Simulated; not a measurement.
Here is a job for the program.
Input:
```yaml
crystal:
  periodic: [false, false, false]
  atoms:
    - {symbol: N, position_ang: [1.07284404, -0.47233394, -0.03757332]}
    - {symbol: Si, position_ang: [-0.46623376, 0.17659403, 0.02505938]}
    - {symbol: H, position_ang: [1.90814349, 0.00985181, -0.32564380]}
    - {symbol: H, position_ang: [-0.91969709, -0.03779712, 1.41254787]}
    - {symbol: H, position_ang: [-1.29533293, -0.71428448, -0.80899513]}
    - {symbol: H, position_ang: [-0.67574904, 1.57625096, -0.36572701]}
basis:
  gaussian:
    orbitals: pcseg-1.json
magnetization: {spin_polarized: true, initial_magnetization: 1}
correlation: {method: ccsd, electrons: outside_noble_gas}
```
The basis file holds pcseg-1 in the JSON format of the Basis Set Exchange.

Problem. What does this run give for the SCF-reference <S^2>, number of basis functions, total energy, T1 diagnostic, MP2 correlation energy, coupled-cluster correlation energy (without the perturbative part)?

Solution. 
```json
{
 "SCF-reference <S^2>": "0.758",
 "number_of_basis_functions": "52",
 "total_energy": "-345.895769 Ha",
 "T1 diagnostic": "0.015",
 "MP2 correlation energy": "-0.2326 Eh",
 "coupled-cluster correlation energy (without the perturbative part)": "-0.2684 Eh"
}
```
